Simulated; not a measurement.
C3H7O2, SMILES COCC[O], multiplicity 2.

Geometry optimised at B3LYP-D3(BJ)/def2-SVP. The isomer is the one that the SMILES or the coordinates give; other isomers of the formula were not compared. Other conformers were not sampled.

Two levels are set side by side: PBE/def2-SVPD and CAM-B3LYP/def2-SVPD. Energy differences of separate SCF runs at the same geometry; the states with an electron removed or added have multiplicity 3 and 1. Differences are taken from unrounded values.

| quantity | CAM-B3LYP |
|---|---|
| vertical ionisation energy (eV) | 9.80 |
| vertical electron affinity (eV) | 1.69 |

Problem. What does PBE give, and how far is it from CAM-B3LYP? (The exact figures need the calculation; the answer reports its results.)

Solution. 
```csv
quantity,PBE,PBE minus CAM-B3LYP
vertical ionisation energy (eV),9.04,-0.76
vertical electron affinity (eV),1.66,-0.03
```
